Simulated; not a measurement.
Reaction (redistribution): `C[S][Sn][Cl]` + `[F][Ge][Br]` → `[Cl][Sn][Br]` + `C[S][Ge][F]`

Computed with an electronic-structure code on PBE0-D4/def2-TZVP structures; ΔE is electronic, products minus reactants. CCSD(T)/CBS is the MP2 limit (def2-TZVPP, def2-QZVPP) plus CCSD(T) − MP2 in def2-TZVPP, frozen cores. DFT in def2-TZVPP. B3LYP here is the variant with VWN-RPA as its local correlation; programs differ in this. HSE06 is defined as in plane-wave codes. def2 core potentials past Kr. For Br, Ge, Sn outer-core shells are correlated without core-valence functions, which leaves a few kJ/mol of doubt a bond. Scalar relativity is left out up to krypton. One conformer a species, not always the lowest.

```csv
level,ΔE (kJ/mol),difference from CCSD(T)/CBS
PBE-D4,-10.9,2.2
B97M-V,-14.3,-1.2
HSE06-D4,-12.3,0.8
PBE-QIDH,-12.9,0.2
revPBE,-12.8,0.3
BLYP,-13.0,0.1
r2SCAN,-14.5,-1.4
PBE0,-13.7,-0.6
B3LYP,-14.1,-1.0
r2SCAN0,-14.9,-1.8
HSE06,-13.6,-0.5
BHLYP,-15.7,-2.6
CAM-B3LYP,-14.9,-1.8
LC-ωPBE,-15.1,-2.0
MP2/def2-TZVPP,-10.6,2.5
SCS-MP2/def2-TZVPP,-11.9,1.2
CCSD(T)/CBS,-13.1,0
```

Largest T1 diagnostic among the species: 0.015.

In def2-TZVPP, CCSD(T) changes the Hartree–Fock value by +6.3 kJ/mol (the triples alone add +1.4 kJ/mol) and MP2 changes it by +7.1 kJ/mol. Leaving LDA and LC-ωPBE aside and taking each functional with its dispersion term where it has one, the values, not all of them listed here, spread over 4.0 kJ/mol, from r2SCAN0-D4 to BLYP-D4.

CCSD(T)/CBS has its own doubt, a few kJ/mol and more with outer-core shells, so smaller differences from it don't rank the levels.

Wall-clock times of runs on species here (3 to 7 atoms): BLYP-D4/def2-TZVPP single point (4 runs), 0.65 to 3.8 s each on 2 to 4 threads; PBE0-D4/def2-TZVP vibrational analysis (3 runs), 14 to 48 s each on 4 threads. They ran on Arm Neoverse V1 or Intel Xeon Platinum 8488C (where recorded). Some hosts were shared, so the times are rough. The program was a development build.
